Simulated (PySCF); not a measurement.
## Bk(88+) (berkelium, charge +88) across methods

[He] 2s2 2p5, 2P determinant. All numbers are calculated (PySCF 2.14, scalar relativity by spin-free X2C-1e, in an even-tempered Gaussian basis (18 s from 78 bohr⁻², ratio 2.2; 13 p from 100 bohr⁻², ratio 2.2; 5 d from 390 bohr⁻², ratio 2.4; 5 f from 580 bohr⁻², ratio 2.4; 4 g from 870 bohr⁻², ratio 2.4)).

| method | E (hartree) | mean ε 2s β (eV) | mean ε 2p α (eV) | mean ε 2p β (eV) | Σ⟨r²⟩ (bohr²) | ⟨S²⟩ |
| --- | --- | --- | --- | --- | --- | --- |
| PBEsol | -19413.01 | -34445.8 | -30109.8 | -30068.5 | 0.02077 | 0.750 |
| r2SCAN | -19419.46 | -34488.1 | -30144.3 | -30102.8 | 0.02076 | 0.750 |
| UHF | -19416.05628 | -34722.2 | -30357.3 | -30309.0 | 0.02075 | 0.750 |
| PBE0 | -19419.12 | -34523.5 | -30175.7 | -30134.2 | 0.02077 | 0.750 |
| LDA | -19402.55 | -34430.7 | -30105.1 | -30061.6 | 0.02078 | 0.750 |
| r2SCANh | -19419.16 | -34511.6 | -30165.8 | -30123.6 | 0.02076 | 0.750 |
| PBE | -19420.03 | -34456.7 | -30114.7 | -30075.3 | 0.02077 | 0.750 |

Spin-orbit coupling, absent here, splits the open shell strongly.
